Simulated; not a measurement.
H2ClSi, charge +1, singlet, geometry from GFN2-xTB (a state made from the parent by changing its charge); R2SCAN/def2-SVP run with an electronic-structure code.

Input for the program:
Input:
```yaml
crystal:
  periodic: [false, false, false]
  atoms:
    - {symbol: Si, position_ang: [-0.94269567, 0.01012546, -0.02707879]}
    - {symbol: Cl, position_ang: [0.98099277, -0.01053681, 0.02817887]}
    - {symbol: H, position_ang: [-1.72598901, 1.23865864, -0.06654742]}
    - {symbol: H, position_ang: [-1.75314884, -1.20128934, -0.03339030]}
basis:
  gaussian:
    orbitals: def2-SVP
hamiltonian:
  xc: r2scan
total_charge: 1
output: {forces: true}
```

Output, abridged:

```
Functional definition: r2SCAN
507 factors; their error is unknown
mean field evaluation 1: about -20414.7808 eV, gradient 2.6e1 eV
mean field evaluation 2: about -20412.0059 eV, gradient 3.9e1 eV
mean field evaluation 4: about -20416.4577 eV, gradient 1.4e0 eV
mean field evaluation 8: about -20416.4181 eV, gradient 2.4e-2 eV
mean field -20416.41808010 eV, -750.2895256984 hartree, gradient 4.4e-5 eV, S^2 0.000000; 0 other end points of the search recorded, 0 dependent functions left out
the calculation of the forces begins
reference -20416.41808676 eV, -750.2895259431 hartree; 16, 16 occupied and 30, 30 virtual orbitals, 507 factors
Total energy: -20416.41808676 eV, -750.2895259431 hartree
Atom 0 at    -0.942696     0.010125    -0.027079 Å, force    -1.446188     0.015533    -0.041542 eV/Å
Atom 1 at     0.980993    -0.010537     0.028179 Å, force     1.143965    -0.012287     0.032860 eV/Å
Atom 2 at    -1.725989     1.238659    -0.066547 Å, force     0.157290     0.553446    -0.003202 eV/Å
Atom 3 at    -1.753149    -1.201289    -0.033390 Å, force     0.144933    -0.556692     0.011884 eV/Å
Dipole moment:    -0.742483     0.007975    -0.021328 e Å
```
